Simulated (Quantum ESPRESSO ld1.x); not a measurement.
The numbers below are computed, except where a source is named.
Problem. The aim is neutral astatine in [Hg] 6p5. This ld1.x (Quantum ESPRESSO 7.5) run was made with `OMP_NUM_THREADS=1 ld1.x < ld1.in > ld1.out`. Can the result be used? Name any fault.

```
 &input
    zed=85.0,
    iswitch=7,
    rel=2,
    dft='PBE',
    config='[Hg] 6p5',
    lsmall=.true.,
    prefix='ld1',
    max_out_wfc=37,
    file_charge='ld1.rho',
 /
```

Output (excerpt):

```
     Program LD1 v.7.5 starts

 %%%%%%%%%%%%%%%%%%%%%%%%%%%%%%%%%%%%%%%%%%%%%%%%%%%%%%%%%%%%%%%%%%%%%%%%%%%%%%
     Error in routine ld1_readin (1):
     wrong iswitch
 %%%%%%%%%%%%%%%%%%%%%%%%%%%%%%%%%%%%%%%%%%%%%%%%%%%%%%%%%%%%%%%%%%%%%%%%%%%%%%

     stopping ...
```

Solution. No (refused). The line at issue: iswitch=7. The program stops in ld1_readin with "wrong iswitch": iswitch takes 1 to 4. The sound input gives -22927.68 hartree.
